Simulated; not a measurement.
**Ligand exchange: C2H5Br + C2H8OSi → C2H6O + C2H7BrSi**

Species: C2H5Br `CCBr`, singlet; C2H8OSi `CC[SiH2]O`, singlet; C2H6O (ethanol) `CCO`, singlet; C2H7BrSi `CC[SiH2]Br`, singlet. The partners trade Br for OH: C–Br and Si–OH bonds give way to C–OH and Si–Br.

Shapes, held fixed at every level: PBE0-D4/def2-TZVP. Flexible molecules stand in one conformer, not always the lowest. Programs: an electronic-structure code. The zero-point and thermal change to 298 K, harmonic and unscaled (PBE0-D4/def2-TZVP), is +3.4 kJ/mol.

Task: Estimate ΔH(298 K) of this reaction.

Result: The highest level, CCSD(T)/def2-TZVPP, gives ΔH(298 K) = +32.7 kJ/mol; the levels span +5.8 to +32.7. The column of differences is taken from that level and isn't an error. No measured value is set beside it here. Relativity is left out for Br. Outer-core shells of Br are correlated in most correlated rows, in sets that cover them unevenly.

| level | kind | ΔH(298 K) (kJ/mol) | less CCSD(T)/def2-TZVPP |
| --- | --- | --- | --- |
| HF/def2-SVP | Hartree–Fock | +5.8 | -26.9 |
| r2SCAN0-D4/def2-TZVPP | global hybrid | +26.2 | -6.5 |
| MP2/def2-SVP | perturbation theory | +13.5 | -19.2 |
| CCSD(T)/def2-SVP | coupled cluster or CI | +9.4 | -23.3 |
| CCSD/def2-SVP | coupled cluster or CI | +8.8 | -23.9 |
| CCSD/def2-TZVPP | coupled cluster or CI | +32.0 | -0.7 |
| CCSD(T)/def2-TZVPP | coupled cluster or CI | +32.7 | 0.0 |

Timing: 16 timed runs behind this (inputs of 8 to 12 atoms) took 1.6 s to 1.9 min of wall time each (median 16 s), on 2 to 4 threads of Intel Xeon Platinum 8581C (where recorded). Among them: CCSD(T)/def2-SVP single point (4 runs), 1.6 to 4.5 s each; PBE0-D4/def2-TZVP vibrational analysis (4 runs), 60 s to 1.9 min each. This isn't a like-for-like benchmark. Some hosts were shared with other jobs. The program was a development build.
